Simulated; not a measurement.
The numbers below are computed, except where a source is named.
All-electron atom: Ac in [Rn] 6d1 7s2.

Level of theory: scalar-relativistic Kohn-Sham, PBE, spin-polarised, spherical densities, point nucleus; open shells are filled with parallel spins first (spin-orbit coupling, left out, can overturn this in heavy ions) (a radial shooting solver on a logarithmic mesh with Libxc functionals).

Energy parts (eV):
total: -699438.25
kinetic: 812741.90
electron-nucleus: -1762276.25
Hartree: 262199.61
exchange-correlation: -12103.51

Orbitals (lengths in bohr, moments of r in powers of bohr; <r^-3> diverges for s and p1/2):
1s up: occ. 1; eigenvalue (eV) -107124.7
1s down: occ. 1; eigenvalue (eV) -107124.7
2s up: occ. 1; eigenvalue (eV) -19775.75
2s down: occ. 1; eigenvalue (eV) -19775.74
2p up: occ. 3; eigenvalue (eV) -16597.90; <r^-3> 41340
2p down: occ. 3; eigenvalue (eV) -16597.90; <r^-3> 41340
3s up: occ. 1; eigenvalue (eV) -4931.403
3s down: occ. 1; eigenvalue (eV) -4931.399
3p up: occ. 3; eigenvalue (eV) -4041.901; <r^-3> 9898
3p down: occ. 3; eigenvalue (eV) -4041.897; <r^-3> 9898
3d up: occ. 5; eigenvalue (eV) -3232.978; <r^-3> 1131
3d down: occ. 5; eigenvalue (eV) -3232.971; <r^-3> 1131
4s up: occ. 1; eigenvalue (eV) -1225.331
4s down: occ. 1; eigenvalue (eV) -1225.323
4p up: occ. 3; eigenvalue (eV) -934.5466; <r^-3> 2553
4p down: occ. 3; eigenvalue (eV) -934.5391; <r^-3> 2553
4d up: occ. 5; eigenvalue (eV) -629.2128; <r^-3> 263.7
4d down: occ. 5; eigenvalue (eV) -629.2037; <r^-3> 263.7
4f up: occ. 7; eigenvalue (eV) -300.7284; <r^-3> 57.67
4f down: occ. 7; eigenvalue (eV) -300.7184; <r^-3> 57.67
5s up: occ. 1; eigenvalue (eV) -262.7636
5s down: occ. 1; eigenvalue (eV) -262.7322
5p up: occ. 3; eigenvalue (eV) -175.1112; <r^-3> 571.3
5p down: occ. 3; eigenvalue (eV) -175.0824; <r^-3> 571.2
5d up: occ. 5; eigenvalue (eV) -80.1049; <r^-3> 46.52
5d down: occ. 5; eigenvalue (eV) -80.0800; <r^-3> 46.52
6s up: occ. 1; eigenvalue (eV) -40.6246
6s down: occ. 1; eigenvalue (eV) -40.4772
6p up: occ. 3; eigenvalue (eV) -20.2334; <r^-3> 87.80
6p down: occ. 3; eigenvalue (eV) -19.9368; <r^-3> 89.06
6d up: occ. 1; eigenvalue (eV) -2.4407; <r^-3> 2.882
6d down: occ. 0; eigenvalue (eV) -2.0052; <r^-3> 2.830
7s up: occ. 1; eigenvalue (eV) -4.1121
7s down: occ. 1; eigenvalue (eV) -3.7233

The highest occupied level is 6d up at -2.441 eV. For comparison, the ionisation energy in NIST's Atomic Spectra Database is 5.380 eV (measured). In exact Kohn-Sham theory the highest level is minus the ionisation energy, but local and semilocal functionals leave it too shallow, through self-interaction and a potential that decays too fast; potentials with the right tail come closer. The density falls to 0.001 e/bohr^3 at r = 5.54 bohr.

The calculation behind this needed 0.29 s on one thread (processor not recorded).
